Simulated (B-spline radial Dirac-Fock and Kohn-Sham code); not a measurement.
EELS cross sections of the In M2 (3p1/2) edge

System: the In atom, [Kr] 4d10 5s2 5p1. Level of theory: the first Born approximation with generalised oscillator strengths from a Dirac-Hartree-Slater potential (longitudinal and transverse terms; continuum final states only, so no white lines or fine structure); a radial B-spline solver. The edge is taken at 703.2 eV (tabulated value).

Input file task.json (cfg lists n, l and occupation; rrms is the nuclear radius in fm):

```json
{"items": [{
  "Z": 49,
  "q": 0,
  "cfg": [[1, 0, 2], [2, 0, 2], [2, 1, 6], [3, 0, 2], [3, 1, 6], [3, 2, 10], [4, 0, 2], [4, 1, 6], [4, 2, 10], [5, 0, 2], [5, 1, 1]],
  "A": 115,
  "rrms": 4.6156,
  "do": "eels",
  "beams": [[60, 10], [60, 20], [60, 50], [80, 5], [80, 100], [100, 10], [100, 50], [120, 5], [120, 10], [120, 20], [200, 5], [200, 20], [300, 10], [300, 20]],
  "edges": {"M2": 703.2}
}]}
```

Command: `python xray2_run.py task.json out`

Edge shape dσ/dE in barn per eV:

```
E − edge (eV)  120 kV, 5 mrad  200 kV, 5 mrad  300 kV, 20 mrad
            1           0.835           0.983             2.08
            3            1.04            1.23             2.50
            6            1.27            1.49             2.96
           10            1.44            1.70             3.34
           15            1.52            1.80             3.59
           20            1.54            1.82             3.77
           30            1.52            1.81             4.13
           40            1.49            1.78             4.35
           50            1.45            1.75             4.37
           65            1.38            1.67             4.21
           80            1.31            1.59             4.01
          100            1.20            1.48             3.76
          125            1.09            1.36             3.48
          150           0.994            1.24             3.23
          200           0.822            1.05             2.79
          250           0.683           0.888             2.42
          300           0.570           0.754             2.10
```

For the first setting the maximum lies 20 eV above the edge. The intensity 300 eV above the edge is 37 % of the maximum.

Values without a named source are computed, but for edge energies of neutral atoms, which are taken from tables.
